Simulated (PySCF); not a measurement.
A structure optimised at B3LYP-D3(BJ)/def2-SVP, used in a PySCF frequency run:

```
C
C 1 1.3450
O 2 1.3825 1 98.88
H 2 1.0924 1 139.85 3 -179.86
C 3 1.4686 2 86.78 4 179.49
H 5 1.1008 3 110.73 2 -117.65
H 5 1.1016 6 110.81 3 123.21
C 1 1.4927 2 138.48 4 -0.84
H 8 1.1035 1 109.04 2 -1.95
H 8 1.1071 9 105.88 1 -119.01
C 8 1.4679 9 109.57 10 -116.75
C 11 1.2109 10 149.86 8 -177.17
H 12 1.0734 10 160.94 8 -178.93
```
Charge 0, spin multiplicity 1.

### Question
Write its SMILES and formula.

### Answer
C#CCC1=COC1, C6H6O

### Question
What are its rotational constants (standard atomic weights)?

### Answer
7.4004, 1.5280, 1.3844 GHz
